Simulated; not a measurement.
The gradient vanishes at this geometry of trisilane (point group Cs).

```xyz
11

Si     1.5112     1.0973    -0.6448
Si    -0.1317    -0.5949    -0.7575
Si    -1.4172    -0.6604     1.2066
H      2.8828     0.5079    -0.7489
H      1.3297     2.0847    -1.7547
H      1.4174     1.8339     0.6551
H      0.5284    -1.9248    -0.9666
H     -1.0316    -0.3472    -1.9310
H     -0.5313    -0.9206     2.3849
H     -2.4599    -1.7330     1.1464
H     -2.0980     0.6572     1.4104
```
Charge 0, spin multiplicity 1.

**Question.** Minimum or saddle, according to PBE/def2-TZVP, restricted?

**Answer.** First-order saddle, 94i cm⁻¹. Harmonic wavenumbers (cm⁻¹): 94i, 91, 102, 302, 373, 417, 435, 451, 537, 552, 672, 676 (the lowest ones). The lowest imaginary mode moves mainly H5, H4, H6. Stepping along it and relaxing lowers the energy by 0.88 kcal/mol: the bonds are kept (that point against this one: another conformation, H–Si–Si–Si torsions 60/180° against 1/59/60/119/121/180°), and the point group is then C2v (minimum).
